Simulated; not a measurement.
**A barrier at the coupled-cluster level**

Start structure (SiH6ClOF, closed shell), relaxed at PBE0-D4/def2-TZVP:

```csv
atom,x (Å),y (Å),z (Å)
Si1,-0.7521,0.9728,0.4205
H2,0.4955,0.4380,1.0382
H3,-0.4651,1.8485,-0.7297
H4,-1.7678,-0.0708,0.2026
Cl5,-1.5111,2.2119,1.8989
H6,0.6158,-1.3894,-1.0818
O7,0.1998,-0.6063,-1.4628
H8,1.0337,-1.1744,1.0596
F9,1.3073,-1.9982,0.7230
H10,0.8442,-0.2322,-2.0684
```

The step: SiH₃Cl ([SiH3][Cl]) + H₂O + HF → SiH₃ClO ([OH][SiH2][Cl]) + HF + H₂; bonds formed: Si1–O7, H2–H8, H6–F9; bonds broken: Si1–H2, H6–O7, H8–F9. Basis: def2-TZVPP and def2-QZVPP; cores frozen in the correlated methods. Extrapolation: Hartree–Fock as exp(−7.88 √X), correlation as X^−2.97. Energies below are by CCSD(T) at an estimated basis limit (MP2 extrapolated from triple and quadruple zeta, plus CCSD(T) − MP2 in triple zeta).

What are the electronic barrier and the energy of the step, from the start structure to the end structure? (To be estimated.)

The calculation gives: Barrier 1.314 eV; step energy -0.848 eV (downhill); reverse barrier, their difference, 2.162 eV. Barrier and step energy count from the start structure, the reverse barrier from the end structure.

The saddle point: One imaginary mode of 1041i cm⁻¹.
```csv
pair,start (Å),saddle (Å),end (Å)
Si1–O7,2.64,1.80,1.65
H2–H8,1.70,1.00,0.75
H6–F9,2.03,1.27,0.94
Si1–H2,1.49,1.70,3.63
H6–O7,0.97,1.09,1.70
H8–F9,0.93,1.15,2.61
```

Zero-point energy (harmonic, PBE0-D4): ZPE is 1.708 eV at the start and 1.655 eV at the saddle, so the barrier goes from 1.314 to 1.260 eV.

No T1 diagnostic of these runs exceeds 0.011.

Labels in which every atom is bracketed show which atoms are joined, not bond orders.

For scale, one of the runs: CCSD(T)/def2-TZVPP, 230 basis functions, launched by `dft run in.yaml --threads 4 --pin off --events-out ev --progress --plain --max-ram 9574MiB`. The run took 91 s on 4 CPU threads of an Arm Neoverse V2 (shared host), with 3.9 GiB of host memory at its peak.
